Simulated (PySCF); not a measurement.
C4H10Si (SMILES C=C[SiH2]CC), singlet, geometry from GFN2-xTB.

Here is a job for PySCF.
```python
from pyscf import gto, scf, solvent

mol = gto.M(
    atom='''
Si   -0.048633   -0.033927   -0.596416
C    -1.625635   -0.642590    0.233837
C    -2.806451   -0.052180    0.144745
C     1.323203    0.082956    0.721524
C     2.661045    0.528915    0.143717
H    -0.273750    1.281371   -1.208275
H     0.354586   -0.995574   -1.634318
H    -1.555605   -1.549623    0.824098
H    -3.690760   -0.434175    0.633311
H    -2.943479    0.850991   -0.427594
H     1.453715   -0.886859    1.206248
H     1.025938    0.780353    1.507639
H     2.571603    1.509718   -0.317960
H     3.423236    0.586834    0.919817
H     3.002405   -0.170671   -0.616080
''',
    basis='6-31g',
    charge=0,
    spin=0,
    verbose=4,
)

mf = scf.RHF(mol)
mf = mf.PCM()
mf.with_solvent.method = 'IEF-PCM'
mf.with_solvent.eps = 2.3741
mf.with_solvent.lebedev_order = 41
mf.kernel()
```

Question: Estimate the total energy that HF/6-31G, IEF-PCM(toluene) (PySCF) returns for this input.

Answer: -446.0848 Eh

Question: Give the Mulliken (on the basis functions themselves) charges in atom order at the level HF/6-31G, IEF-PCM(toluene).

Answer: Si1 1.10, C2 -0.55, C3 -0.32, C4 -0.70, C5 -0.45, H6 -0.22, H7 -0.21, H8 0.18, H9 0.17, H10 0.17, H11 0.18, H12 0.18, H13 0.15, H14 0.16, H15 0.16

Question: What HOMO energy does HF/6-31G, IEF-PCM(toluene) give?

Answer: -10.01 eV

Question: Give the HOMO-LUMO gap at the level HF/6-31G, IEF-PCM(toluene).

Answer: 14.09 eV

Question: Predict the dipole moment from HF/6-31G, IEF-PCM(toluene).

Answer: 0.65 D

Question: Give the nuclear repulsion energy at the level HF/6-31G, IEF-PCM(toluene).

Answer: 215.3869 Eh

Question: Roughly what does it cost on one core?

Answer: about 100 core-seconds (a rough figure).
